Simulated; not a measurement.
Isolated molecules relaxed with PBE0-D4/def2-TZVP; ΔE leaves out vibrations. CCSD(T)/CBS adds triple-zeta CCSD(T) − MP2 to the extrapolated MP2 energy (def2 sets, frozen cores). This one scheme is used for every species. One conformer a species, not always the lowest.

Reaction (ligand exchange at the Si–O bond): `CBO[SiH](N)F` + NH₃ → `N[SiH](N)F` + `CBO`

```csv
species,CCSD(T)/CBS(def2) energy (Eh)
`CBO[SiH](N)F`,-586.02103
NH₃,-56.50880
`N[SiH](N)F`,-501.43075
`CBO`,-141.08489
```

(1) Work out ΔE.

Largest T1 diagnostic among the species: 0.012.

Results:

(1) ΔE = (-501.43075) + (-141.08489) − (-586.02103) − (-56.50880) = 0.01419 Eh = +0.39 eV.

In def2-TZVPP, CCSD(T) changes the Hartree–Fock value by −0.07 eV (the triples alone add −0.01 eV) and MP2 changes it by −0.08 eV.

Wall-clock times of runs on species here: PBE0-D4/def2-TZVP vibrational analysis (3 runs), 7.5 s to 1.8 min each. They ran on 2 threads of AMD EPYC 7R13 (where recorded). Some shared hosts; development build.
